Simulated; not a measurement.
Species: neutral iodine. Configuration: [Kr] 4d8 5s2 5p5 4f2 (not the ground configuration). Method: scalar-relativistic Kohn-Sham, BLYP, spin-polarised, spherical densities, point nucleus; open shells are filled with parallel spins first (spin-orbit coupling, left out, can overturn this in heavy ions); computed with a radial shooting solver on a logarithmic mesh with Libxc functionals.

Unscreened Slater integrals over Kohn-Sham orbitals (hartree). They are taken over the spin-up orbitals.

integral,value
"F0(4f,4f)",0.11350
"F2(4f,4f)",0.039113
"F4(4f,4f)",0.023243
"F6(4f,4f)",0.016467
"F0(4f,5p)",0.18688
"F2(4f,5p)",0.054857
"G2(4f,5p)",0.038874
"G4(4f,5p)",0.026533
"F0(4f,5s)",0.19599
"G3(4f,5s)",0.032833
"F0(4f,4d)",0.22928
"F2(4f,4d)",0.056406
"F4(4f,4d)",0.032379
"G1(4f,4d)",0.060163
"G3(4f,4d)",0.036202
"G5(4f,4d)",0.025181
"F0(5p,5p)",0.43027
"F2(5p,5p)",0.23166
"F0(5p,5s)",0.46183
"G1(5p,5s)",0.30710
"F0(5p,4d)",0.53790
"F2(5p,4d)",0.15391
"G1(5p,4d)",0.046129
"G3(5p,4d)",0.043896
"F0(5s,5s)",0.50369
"F0(5s,4d)",0.61447
"G2(5s,4d)",0.073768
"F0(4d,4d)",1.0173
"F2(4d,4d)",0.51773
"F4(4d,4d)",0.34510

Derived for the open shells (J is the average intra-shell exchange parameter used in DFT+U). 4d: Racah B = F2/49 - 5 F4/441 = 0.006653 hartree, C = 35 F4/441 = 0.02739 hartree, C/B = 4.12, F4/F2 = 0.667, J = (F2 + F4)/14 = 0.06163 hartree. 5p: J = F2/5 = 0.04633 hartree. 4f: F4/F2 = 0.594, F6/F2 = 0.421, J = (286 F2 + 195 F4 + 250 F6)/6435 = 0.003082 hartree.

The run behind this took 0.44 s (wall time) on one thread of Arm Neoverse V2. The host was shared with other jobs.
